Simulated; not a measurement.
def2 core potentials replace the inner electrons of Sn.

Cartesian coordinates (Å):
```xyz
60

Sn     2.3658    -0.0045    -1.0686
Sn     0.7442     2.8209    -0.6268
Sn    -2.5214     2.8200    -1.0402
Sn    -4.1500    -0.0014    -0.5988
Sn    -2.5224    -2.8225    -1.0458
Sn     0.7434    -2.8314    -0.6365
O      1.6999     1.3285     0.4541
O     -1.0255     2.8981     0.4736
O     -3.3197     1.5642     0.4959
O     -3.3190    -1.5684     0.4930
O     -1.0253    -2.9024     0.4669
O      1.6880    -1.3356     0.4461
Sn     1.1137    -0.0070     2.0521
Sn    -1.8388     1.7014     2.0619
Sn    -1.8357    -1.7070     2.0557
O     -0.8607    -0.0012     1.2295
O      0.1014     1.6751     2.9949
O     -2.6534    -0.0045     3.1167
O      0.1119    -1.7031     2.9933
O      1.5424     1.5699    -2.1658
O     -0.7567     2.8973    -2.1457
O     -3.4829     1.3257    -2.1294
O     -3.4840    -1.3266    -2.1321
O     -0.7589    -2.9011    -2.1535
O      1.5442    -1.5771    -2.1726
Sn     0.0771     1.7055    -3.7336
Sn    -2.8782     0.0007    -3.7180
Sn     0.0766    -1.7059    -3.7384
O     -0.9055    -0.0010    -2.9165
O     -1.8480     1.6170    -4.7038
O     -1.8491    -1.6137    -4.7079
O      0.9366     0.0011    -4.7377
H      4.0673    -0.0054    -1.2272
H      1.5865     4.3030    -0.5029
H     -3.3789     4.2923    -1.1726
H     -5.8524    -0.0013    -0.4476
H     -3.3805    -4.2943    -1.1789
H      1.5842    -4.3140    -0.5143
H     -2.5746     2.9240     3.0179
H     -2.5699    -2.9294     3.0134
H      0.3121     2.0304     3.8800
H     -3.4869    -0.0055     3.6270
H      0.2453    -1.9418     3.9313
H      0.7791     2.9400    -4.6979
H     -4.3094     0.0030    -4.6655
H      0.7761    -2.9381    -4.7076
H     -2.2061     2.2325    -5.3720
H     -2.2077    -2.2266    -5.3782
H      1.6810     0.0020    -5.3698
C      2.9053    -0.0026     3.2082
C      3.4146    -1.2142     3.7114
C      4.6118    -1.2035     4.4459
C      5.2903     0.0055     4.6700
C      4.7781     1.2102     4.1616
C      3.5825     1.2124     3.4243
H      2.8922    -2.1671     3.5338
H      5.0169    -2.1462     4.8434
H      6.2277     0.0087     5.2457
H      5.3134     2.1555     4.3372
H      3.1917     2.1594     3.0211
```
Charge +2, spin multiplicity 1.

Q: Give the HOMO–LUMO gap, HOMO, LUMO and total energy at the level PBE0-D3(BJ)/def2-SVP // PBE-D3(BJ)/def2-SVP.

A: 
The HOMO–LUMO gap is 4.29 eV and the HOMO is -11.66 eV. The LUMO is -7.38 eV and the total energy comes out as -4315.2840 Ha.
